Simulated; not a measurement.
Reaction (formal exchange of groups at a C–S bond): `CCSS` + `NBO` → `CCB(N)O` + `SS`

Isolated molecules relaxed with PBE0-D4/def2-TZVP; ΔE leaves out vibrations. CCSD(T)/CBS is the MP2 limit (def2-TZVPP, def2-QZVPP) plus CCSD(T) − MP2 in def2-TZVPP, frozen cores. This one scheme is used for every species. Functionals use def2-TZVPP. Each species was taken in one conformer, which may not be the lowest.

```json
{"level": "BHLYP", "ΔE (eV)": "-0.21"}
{"level": "CCSD/def2-TZVPP", "ΔE (eV)": "-0.23"}
```

(1) What does CCSD(T)/CBS give? (An estimate is asked.)

Largest T1 diagnostic among the species: 0.012.

Results:

(1) The program gave: -0.17 eV. The listed levels differ from it by -0.04, -0.06 eV.

From BLYP to BHLYP (50 % exact exchange), in def2-TZVPP and without D4, ΔE moves by −0.06 eV. In def2-TZVPP, CCSD(T) changes the Hartree–Fock value by +0.04 eV (the triples alone add +0.03 eV) and MP2 changes it by +0.09 eV. At CCSD(T), def2-SVP lies −0.06 eV from the extrapolated value and def2-TZVPP −0.03 eV.

CCSD(T)/CBS has its own doubt, a few kJ/mol and more with outer-core shells, so smaller differences from it don't rank the levels.

Wall-clock times of runs on species here (4 to 13 atoms): PBE0-D4/def2-TZVPP single point (4 runs), 0.65 to 4.5 s each; PBE0-D4/def2-TZVP vibrational analysis (4 runs), 11 s to 3.1 min each. They ran on 2 to 4 threads of Arm Neoverse V1 or Arm Neoverse V2 (where recorded). Some hosts were shared, so the times are rough. The program was a development build.
